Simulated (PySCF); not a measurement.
SiOCl₂, SMILES O=[Si](Cl)Cl. Heavy atoms are numbered as in [Si:1](=[O:2])([Cl:3])[Cl:4].

Geometry optimised at PBE-D3(BJ)/def2-SVP.

Calculation: PySCF with r2SCAN/def2-TZVPD.

Mulliken values depend strongly on the basis, most of all with diffuse functions as here. ESP charges are fitted to the potential on shells at 1.4 to 2.0 van der Waals radii. Atomic charges (e), one atom of each kind:

```
atom  Mulliken    IAO  ESP fit  meta-Löwdin
----  --------  -----  -------  -----------
Si1       0.91   1.26     0.59         1.17
O2       -0.48  -0.78    -0.49        -0.74
Cl3      -0.21  -0.24    -0.05        -0.22
```
